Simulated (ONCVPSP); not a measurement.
**Pseudopotential generation for Cf: ONCV, LDA (Perdew-Wang 92), scalar-relativistic.**

```json
{
  "Element": "californium (Cf)",
  "Generator": "ONCVPSP 4.0.1",
  "Type": "optimised norm-conserving Vanderbilt (ONCV)",
  "Functional": "LDA (Perdew-Wang 92)",
  "Relativity": "scalar-relativistic",
  "Frozen core": "[Xe] 4f14",
  "Valence charge": "30",
  "Reference configuration": "5d10 5f10 6s2 6p6 7s2",
  "Partial waves": "6s+7s: rc 1.70 bohr, ncon 4, nbas 8, qcut 6.7 1/bohr, 2 projectors; 6p: rc 2.45 bohr, ncon 4, nbas 8, qcut 6.5 1/bohr, 2 projectors, debl 3.7 Ha; 5d: rc 0.90 bohr, ncon 3, nbas 7, qcut 9.7 1/bohr, 3 projectors, debl 1.5 Ha; 5f: rc 0.90 bohr, ncon 3, nbas 6, qcut 13.1 1/bohr, local",
  "Local potential": "the f channel",
  "Core correction": "polynomial model core, fcfact 0.7"
}
```

Problem. Does the generator finish with these settings?

Solution. No. ONCVPSP 4.0.1 stopped with "ERROR pspot: first pseudo wave function has node, program will stop": the optimised pseudo-wave of the first projector has a node, so the radial equation cannot be inverted for a potential. It happened in the s channel.

The ONCVPSP run behind this lasted 0.29 s of wall time on one thread (processor not recorded).
